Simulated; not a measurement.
Species: Mo3+. Configuration: [Kr] 4d2 5s1 (not the ground configuration). Method: scalar-relativistic Kohn-Sham, LDA (Slater exchange, VWN5 correlation), spin-polarised, spherical densities, finite nucleus; open shells are filled with parallel spins first (spin-orbit coupling, left out, can overturn this in heavy ions); Fermi nuclear charge, rms radius 4.4091 fm; computed with a radial shooting solver on a logarithmic mesh with Libxc functionals.

Unscreened Slater integrals over Kohn-Sham orbitals (cm^-1). They are taken over the spin-up orbitals.

integral    value
F0(5s,5s)   75781
F0(5s,4d)   89161
G2(5s,4d)   17788
F0(5s,4p)   93281
G1(5s,4p)  8050.4
F0(5s,4s)   94503
G0(5s,4s)  5329.2
F0(4d,4d)  126870
F2(4d,4d)   64417
F4(4d,4d)   42375
F0(4d,4p)  141950
F2(4d,4p)   70209
G1(4d,4p)   87648
G3(4d,4p)   53667
F0(4d,4s)  146590
G2(4d,4s)   63369
F0(4p,4p)  164440
F2(4p,4p)   86588
F0(4p,4s)  172010
G1(4p,4s)  116730
F0(4s,4s)  180890

Derived for the open shells (J is the average intra-shell exchange parameter used in DFT+U). 4d: Racah B = F2/49 - 5 F4/441 = 834.2 cm^-1, C = 35 F4/441 = 3363 cm^-1, C/B = 4.03, F4/F2 = 0.658, J = (F2 + F4)/14 = 7628 cm^-1.

Time and hardware: the run behind this needed 0.2 s (wall time) on one thread (processor not recorded).
